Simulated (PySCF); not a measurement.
**Dipole moment and polarisability of Os(C5H4Me)(CO)2(SnCl3)**

Compound: Os(C5H4Me)(CO)2(SnCl3), C8H7Cl3O2OsSn (singlet state).
Geometry (PBE0-D3(BJ)/def2-SVP, Å), atoms numbered from 1 in this order:
```
atom  x, y, z in Å
Os1   -0.0723    0.0347   -0.6262
C2     0.7747    0.8286    1.3325
C3     1.7350    1.9542    1.5207
C4    -0.6576    0.9052    1.3787
C5    -1.2027   -0.4056    1.2899
C6    -0.1016   -1.3260    1.1936
C7     1.0987   -0.5683    1.2211
H8     2.6822    1.7602    0.9998
H9     1.9586    2.0893    2.5913
H10    1.3210    2.8972    1.1394
H11   -1.2341    1.8264    1.4616
H12   -2.2597   -0.6705    1.2906
H13   -0.1773   -2.4097    1.1008
H14    2.1071   -0.9771    1.1620
C15    1.3429   -0.1487   -1.8656
O16    2.2495   -0.2611   -2.5587
C17   -0.8459    1.3947   -1.6843
O18   -1.3259    2.2601   -2.2634
Sn19  -1.4657   -1.7549   -1.8999
Cl20  -0.8019   -3.9522   -1.3035
Cl21  -3.7257   -1.7424   -1.1868
Cl22  -1.5633   -1.7789   -4.2505
```

Level: CAM-B3LYP/def2-SVPD (PySCF), static field, nuclei fixed, core orbitals frozen in the response. The polarisability tensor in these axes (au):

```
x   199.34  14.00  14.13
y    14.00 203.48  14.88
z    14.13  14.88 220.75
```

**Question.** What are the eigenvalues, a third of the trace, and Δα (Δα² = ½Σ(αi − αj)² over the three pairs)?

**Answer.** Principal values 187.20, 197.54 and 238.83 au; mean 207.86 au = 30.80 Å³ = 34.27 × 10⁻⁴⁰ C²·m²/J; Δα = 47.31 au (23 % of the mean).

**Question.** What is the dipole moment, and where does it point?

**Answer.** (4.18, 4.87, 7.12) D, 9.58 D in size, pointing from the negative to the positive side. Measured along this direction, the outermost atoms are Cl22 at the negative end and H9 at the positive end.

**Question.** Along which axes do the principal values lie, and how far do the nuclei extend along each?

**Answer.** Largest value along (0.44, 0.49, 0.75), where the nuclei span 8.59 Å; middle along (-0.44, -0.61, 0.66), 4.79 Å; least along (0.78, -0.62, -0.05), 4.52 Å. The response follows the extents in order.

**Question.** Find the Langevin capture rate constant for NO+ (29.998 u) meeting this molecule (551.815 u), k = 2.342 × 10⁻⁹ cm³/s × √(α in Å³ / reduced mass in u).

**Answer.** The reduced mass is 28.45 u, so k = 2.44 × 10⁻⁹ cm³/s. The formula leaves out the permanent dipole, which adds to the capture rate.

**Question.** Form Σ f/ω² (atomic units) for the 10 lowest TDDFT singlets, given as eV and f, and set it beside the mean polarisability, which is this sum over all singlets: 4.27, 0.1112; 4.47, 0.0006; 4.72, 0.0016; 5.11, 0.0441; 5.14, 0.0478; 5.31, 0.1363; 5.50, 0.0004; 5.50, 0.0019; 5.66, 0.0065; 5.68, 0.0583.

**Answer.** They add up to 12.29 au, 5.9 % of the 207.86 au; the largest single term is 4.50 au, from the state at 4.27 eV. Terms in order: 4.50, 0.02, 0.05, 1.25, 1.34, 3.57, 0.01, 0.05, 0.15, 1.34 au. Higher excitations give the rest. The strengths listed sum to 0.409.

Geometry: PBE0-D3(BJ)/def2-SVP; no solvent, vibrations or thermal averaging. Atoms past krypton carry effective core potentials; spin–orbit coupling is left out.

These values come from a run that also computed excited states. The run took 5.5 min wall, 12 min CPU (with the writing of density and orbital grids) on an Intel Xeon 6975P-C with 2 threads, shared host with 192 logical CPUs at a one-minute load of 123, and the process peaked at 4.2 GiB of memory.
